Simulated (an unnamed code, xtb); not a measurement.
**Isomers of C2H2FSe+ in order of energy**

5 gas-phase structures of C2H2FSe+, found in a search over its isomers (lower ones may exist). Each was relaxed with GFN2-xTB:

A. `C#C[SeH+]F`, a singlet
B. `F[Se+]1C=C1`, a singlet
C. `FC1=[Se+]C1`, a singlet
D. `FCC#[Se+]`, a singlet
E. `FC=C=[SeH+]`, a singlet

**Question.** Which do you expect lowest at r2SCAN-D4/def2-SVP//GFN2-xTB, and how would the others follow?

**Answer.** Calculated order at r2SCAN-D4/def2-SVP//GFN2-xTB: D (0.0), C (0.8), B (14.7), E (15.0), A (45.2) kcal/mol. Less than 1 kcal/mol parts D and C; B and E, so the order within those pairs means little.

Energies above the lowest of each column, in kcal/mol; the last columns are at r2SCAN-D4/def2-SVP geometries and were run for some of them only (a dash: not run or not comparable):

| structure | GFN2-xTB | HF/STO-3G | r2SCAN-D4/def2-SVP//GFN2-xTB | r2SCAN-D4/def2-SVP | CCSD(T)/def2-TZVP |
| --- | --- | --- | --- | --- | --- |
| D | 0.0 | 0.0 | 0.0 | 0.0 | 0.0 |
| C | 12.7 | 2.2 | 0.8 | 1.1 | 6.9 |
| B | 15.4 | 43.2 | 14.7 | 14.2 | – |
| E | 20.2 | 19.9 | 15.0 | 15.3 | – |
| A | 26.1 | 63.1 | 45.2 | – | – |

Every level run on D puts it lowest or level with the lowest. Some further structures that were screened fall inside this span and aren't listed. Frequencies (r2SCAN-D4/def2-SVP) were run for C, D alone.

Over these structures GFN2-xTB departs from r2SCAN-D4/def2-SVP//GFN2-xTB by 7.5 kcal/mol on average once a common shift is removed. The r2SCAN-D4/def2-SVP//GFN2-xTB energy: about 1.4 s on a shared host (unnamed code, xtb 6.7.1).

Hardware used for the timed runs behind this: 2 threads of Arm Neoverse V1. The machines were shared with other jobs. The unnamed code was a development build.
